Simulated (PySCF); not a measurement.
Order these species by their calculated properties.

Each SMILES stands for a single optimised conformer of the isolated species, non-relativistic unless stated. Electronic properties by PySCF.

Dipoles, sizes and rotational constants follow the conformer. The torsions of the flexible species, by atom-mapped SMILES:
- `[CH3:1][O:2][SiH2:3][O:4][SiH2:5][SiH2:6][Cl:7]`: C1–O2–Si3–O4 -179°, O2–Si3–O4–Si5 4°, Si3–O4–Si5–Si6 -5°, O4–Si5–Si6–Cl7 -178°
- `[OH:1][Si@@H:2]([CH2:3][Cl:4])[O:5][SiH2:6][SiH3:7]`: O1–Si2–C3–Cl4 -57°, O1–Si2–O5–Si6 16°, Si2–O5–Si6–Si7 29°, H–O1–Si2–C3 49°
- `[CH3:1][O:2][Si@@H:3]([SiH3:4])[O:5][SiH2:6][Cl:7]`: C1–O2–Si3–Si4 -166°, O2–Si3–O5–Si6 -71°, Si3–O5–Si6–Cl7 -29°
- `[CH3:1][Si@@H:2]([O:3][SiH3:4])[O:5][SiH2:6][Cl:7]`: C1–Si2–O3–Si4 118°, C1–Si2–O5–Si6 -93°, Si2–O5–Si6–Cl7 54°
- `[CH3:1][PH2+:2][c:3]1[cH:4][cH:5][cH:6][cH:7][n:8]1`: C1–P2–C3–C4 -179°
- `[SiH3:1][O:2][SiH2:3][O:4][SiH2:5][CH2:6][Cl:7]`: Si1–O2–Si3–O4 5°, O2–Si3–O4–Si5 -4°, Si3–O4–Si5–C6 62°, O4–Si5–C6–Cl7 178°
- `[CH3:1][P@H:2](=[S:3])[CH2:4][CH2:5][C:6]#[N:7]`: C1–P2–C4–C5 -179°, P2–C4–C5–C6 65°
- `[OH:1][Si@@H:2]([SiH3:3])[CH2:4][O:5][SiH2:6][Cl:7]`: O1–Si2–C4–O5 64°, Si2–C4–O5–Si6 -86°, C4–O5–Si6–Cl7 73°, H–O1–Si2–Si3 -173°
- `[SiH3:1][CH2:2][O:3][SiH2:4][O:5][SiH2:6][Cl:7]`: Si1–C2–O3–Si4 178°, C2–O3–Si4–O5 178°, O3–Si4–O5–Si6 56°, Si4–O5–Si6–Cl7 77°
- `[CH3:1][C:2]([CH3:3])([CH3:4])[c:5]1[cH:6][n:7][n:8][s:9]1`: C1–C2–C5–C6 0°
- `[CH:1]#[C:2][P@:3](=[O:4])([CH:5]=[CH2:6])[CH2:7][CH:8]([CH3:9])[CH3:10]`: C2–P3–C5–C6 127°, C2–P3–C7–C8 -90°, P3–C7–C8–C9 -172°

Task: Rank by lowest singlet excitation, highest first (TDDFT B3LYP/def2-SVPD at GFN2-xTB geometries).
A. `[SiH3]O[SiH2]O[SiH2]CCl`
B. `C[PH2+]C1=CC=CC=N1`
C. `O[Si@@H](CCl)O[SiH2][SiH3]`
D. `C[Si@@H](O[SiH3])O[SiH2]Cl`
E. `CO[SiH2]O[SiH2][SiH2]Cl`
F. `CO[Si@@H]([SiH3])O[SiH2]Cl`

Result: D (6.99 eV), F (6.47 eV), A (6.33 eV), C (6.14 eV), E (5.97 eV), B (4.64 eV).

Task: By how much do the two ends of that ranking differ?

Result: By 2.35 eV, between `C[Si@@H](O[SiH3])O[SiH2]Cl` and `C[PH2+]c1ccccn1`.

Task: Rank by lowest triplet excitation (Tamm–Dancoff), lowest first (TDA B3LYP/def2-SVPD at GFN2-xTB geometries).
A. `O[Si@@H](CCl)O[SiH2][SiH3]`
B. `CO[SiH2]O[SiH2][SiH2]Cl`
C. `[Si@@H](O[SiH2]Cl)(O[SiH3])C`
D. `C[PH2+]c1ccccn1`
E. `[SiH3]O[SiH2]O[SiH2]CCl`
F. `C[P@H](=S)CCC#N`

Result: D (4.11 eV), F (5.18 eV), B (5.42 eV), A (5.67 eV), E (5.86 eV), C (6.79 eV).

Task: Give the two extremes of that set in kJ/mol.

Result: `C[PH2+]c1ccccn1`: 397 kJ/mol; `C[Si@@H](O[SiH3])O[SiH2]Cl`: 655 kJ/mol.

Task: Rank by HOMO–LUMO gap, lowest first (B3LYP/def2-SVPD at GFN2-xTB geometries).
A. `O[Si@@H]([SiH3])CO[SiH2]Cl`
B. `O([SiH2]Cl)[SiH2]OC[SiH3]`
C. `O[Si@@H](CCl)O[SiH2][SiH3]`
D. `CO[Si@@H]([SiH3])O[SiH2]Cl`
E. `ClC[SiH2]O[SiH2]O[SiH3]`
F. `C[P@H](=S)CCC#N`

Result: F (6.39 eV), C (6.98 eV), A (7.15 eV), E (7.27 eV), D (7.39 eV), B (8.02 eV).

Task: Rank by smallest rotational constant, lowest first (GFN2-xTB).
A. `CC(C)(C)c1cnns1`
B. `C#C[P@](=O)(C=C)CC(C)C`
C. `C(C[P@@H](=S)C)C#N`
D. `N#CC1=CC=C[SiH2]1`
E. `O([SiH2][SiH3])[Si@@H](O)CCl`
F. `O[Si@@H]([SiH3])CO[SiH2]Cl`

Result: E (0.430 GHz), F (0.493 GHz), B (0.648 GHz), A (0.934 GHz), C (1.007 GHz), D (1.275 GHz).

Task: Give the two extremes of that set in cm⁻¹.

Result: `O[Si@@H](CCl)O[SiH2][SiH3]`: 0.0143 cm⁻¹; `N#CC1=CC=C[SiH2]1`: 0.0425 cm⁻¹.

Task: Rank by HOMO energy, highest first (B3LYP/def2-SVPD at GFN2-xTB geometries).
A. `O[Si@@H]([SiH3])CO[SiH2]Cl`
B. `[P@H](=S)(C)CCC#N`
C. `C[Si@@H](O[SiH3])O[SiH2]Cl`
D. `C[PH2+]c1ccccn1`
E. `O[Si@@H](CCl)O[SiH2][SiH3]`

Result: B (-6.63 eV), A (-7.52 eV), E (-7.76 eV), C (-8.14 eV), D (-11.82 eV).

Task: Rank by dipole moment, highest first (B3LYP/def2-SVPD at GFN2-xTB geometries).
A. `O[Si@@H](CCl)O[SiH2][SiH3]`
B. `[SiH3][Si@H](O)CO[SiH2]Cl`
C. `CO[SiH2]O[SiH2][SiH2]Cl`
D. `[SiH3]CO[SiH2]O[SiH2]Cl`
E. `C[Si@@H](O[SiH3])O[SiH2]Cl`
F. `[SiH3]O[SiH2]O[SiH2]CCl`
G. `C[P@H](=S)CCC#N`

Result: G (5.34 D), C (3.22 D), D (2.04 D), B (1.83 D), F (1.66 D), A (0.69 D), E (0.45 D).

Task: By how much do the two ends of that ranking differ?

Result: By 4.89 D, between `C[P@H](=S)CCC#N` and `C[Si@@H](O[SiH3])O[SiH2]Cl`.

Timing: 12 timed runs behind this (inputs of 12 to 23 atoms) needed 54 s to 1.9 min of wall time each (median 96 s), on one thread of various Arm Neoverse and Intel Xeon processors (where recorded). Some hosts were shared with other jobs, which can slow a run.
